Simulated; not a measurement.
Program: an electronic-structure code. Geometries: PBE0-D4/def2-TZVP. ΔE: electronic, gas phase. CBS: MP2 limit from def2 TZ/QZ plus the TZ coupled-cluster correction, frozen cores. DFT in def2-TZVPP. B3LYP here is the variant with VWN-RPA as its local correlation; programs differ in this. Elements past krypton have def2 core potentials. For Sn outer-core shells are correlated without core-valence functions, which leaves a few kJ/mol of doubt a bond. Each species was taken in one conformer, which may not be the lowest.

`[F][Sn][O][SiH3]` + `N=C=C(O)F` → `OC(F)=C=N[SiH3]` + `[OH][Sn][F]`  (ligand exchange at the Si–O bond)

(1) Is it downhill or uphill in electronic energy at CCSD(T)/CBS, and by how much? (Best estimate.)

(2) What do these levels give: PBE-D4, B3LYP-D4, ωB97X-V, ωB97M-V, B2PLYP, PBE0, B3LYP, MP2/def2-TZVPP, SCS-MP2/def2-TZVPP, CCSD/def2-TZVPP, MP2/def2-QZVPP, MP2/CBS(def2)? (Best estimate.)

Largest T1 diagnostic among the species: 0.018.

Results:

(1) Computed: Uphill: ΔE = +63.4 kJ/mol.

(2) The calculation gave: PBE-D4 53.9, B3LYP-D4 62.5, ωB97X-V 63.5, ωB97M-V 63.5, B2PLYP 61.6, PBE0 57.4, B3LYP 60.3, MP2/def2-TZVPP 61.4, SCS-MP2/def2-TZVPP 64.6, CCSD/def2-TZVPP 67.4, MP2/def2-QZVPP 60.3, MP2/CBS(def2) 59.5 kJ/mol.

In def2-TZVPP, CCSD(T) changes the Hartree–Fock value by −7.5 kJ/mol (the triples alone add −2.1 kJ/mol) and MP2 changes it by −11.5 kJ/mol. From PBE to PBE0 (25 % exact exchange), in def2-TZVPP and without D4, ΔE moves by +4.6 kJ/mol.

Wall times of runs on species here (4 to 10 atoms): PBE-D4/def2-TZVPP single point (4 runs), 0.65 to 12 s each on 2 to 4 threads; CCSD(T)/def2-QZVPP single point (2 runs), 25 to 86 s each on 2 to 4 threads, plus one NVIDIA H100 GPU for one of the runs. They ran on Arm Neoverse V1 or Arm Neoverse V2 (where recorded). Some hosts and some GPUs were shared, and the program was a development build.
